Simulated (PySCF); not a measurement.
29Si chemical shifts

Theoretical values (PySCF): PBE0/pcSseg-1 with gauge-including orbitals, GFN2-xTB structure. Gas phase, rapidly exchanging positions averaged, non-relativistic, one computed conformer.

Shieldings were converted by a linear fit to measured shifts: 29Si: δ = 279.94 − 0.822σ (rms 8.9 ppm, 72 shifts, 25.8 ppm with the 6 outliers that the fit left out vs TMS, solution or neat liquid). Occasional misses reach two or three times the rms, and more in compound classes unlike the fitted ones.

**Question.** Give the 29Si shifts of `C#C[C@@](C)([SiH2]C)S(=O)(=O)O`.

**Answer.** 
```
                      compound                 environment  δ (ppm)
C#C[C@@](C)([SiH2]C)S(=O)(=O)O  silicon bonded to 2 C, 2 H    -31.6
```

**Question.** Match the shifts -9.7, -26.4, -37.6, -102.5, -135.1 ppm to `CN1CCN(C)P1[SiH3]`, `C/C=C\C=C/O[SiH3]`, `C[C@@H]1CCN[SiH2]1`, `C[C@@H]1OC=C[Si@H]1C`, `C=CCO[C@@H]1C[SiH2]1`.

**Answer.** -9.7: C[C@@H]1OC=C[Si@H]1C (silicon bonded to 3 C, H, in a 5-membered ring); -26.4: C[C@@H]1CCN[SiH2]1 (silicon bonded to C, N, 2 H, in a 5-membered ring); -37.6: C/C=C\C=C/O[SiH3] (silicon bonded to O, 3 H); -102.5: CN1CCN(C)P1[SiH3] (silicon bonded to P, 3 H); -135.1: C=CCO[C@@H]1C[SiH2]1 (silicon bonded to 2 C, 2 H, in a 3-membered ring).

Cost: 6 timed runs behind this (PBE0/pcSseg-1 NMR shielding; inputs of 17 to 21 atoms) took 20 s to 2.8 min of wall time each (median 72 s), on one thread of various AMD EPYC, Arm Neoverse and Intel Xeon processors (where recorded). Some hosts were shared with other jobs.
